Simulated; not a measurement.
Results of a calculation; reference values are marked as such.
The plutonium ion Pu2+, 92 electrons, occupied as [Hg] 5f7 6p5 (not the ground configuration). Level of theory: scalar-relativistic Kohn-Sham, PW91, spin-unpolarised, spherical densities, finite nucleus; Fermi nuclear charge, rms radius 5.8948 fm (a radial shooting solver on a logarithmic mesh with Libxc functionals).

Normalised radial functions P(r) = r R(r), r in bohr:

r               5d
0.0006275   0.0000
0.0007305   0.0000
0.0008573   0.0000
0.001006    0.0000
0.001181    0.0000
0.001374    0.0001
0.001613    0.0001
0.001893    0.0002
0.002203    0.0002
0.002586    0.0004
0.003034    0.0005
0.003561    0.0008
0.004145    0.0012
0.004865    0.0019
0.005709    0.0029
0.006646    0.0042
0.007799    0.0064
0.009152    0.0096
0.01074     0.0143
0.0125      0.0208
0.01467     0.0307
0.01722     0.0447
0.02004     0.0632
0.02352     0.0897
0.0276      0.1251
0.03239     0.1709
0.03771     0.2244
0.04426     0.2903
0.05193     0.3618
0.06046     0.4274
0.07095     0.4814
0.08326     0.5023
0.09771     0.4693
0.1137      0.3717
0.1335      0.1920
0.1566     -0.0549
0.1824     -0.3172
0.214      -0.5625
0.2511     -0.7020
0.2947     -0.6705
0.3431     -0.4572
0.4026     -0.0671
0.4725      0.4102
0.55        0.8387
0.6455      1.1569
0.7575      1.2731
0.8889      1.1883
1.035       0.9771
1.214       0.7000
1.425       0.4408
1.659       0.2510
1.947       0.1206
2.285       0.0494
2.681       0.0169
3.121       0.0051
3.663       0.0011
4.298       0.0002
5.004       0.0000
5.872       0.0000
6.891       0.0000
8.087       0.0000
9.414       0.0000
11.05       0.0000

5d: eigenvalue -117.82 eV, 2 radial nodes at r = 0.152, 0.412 bohr, <r> = 0.845 bohr, 90 % of the charge inside 1.23 bohr.

The calculation behind this took 0.2 s on one thread (processor not recorded).
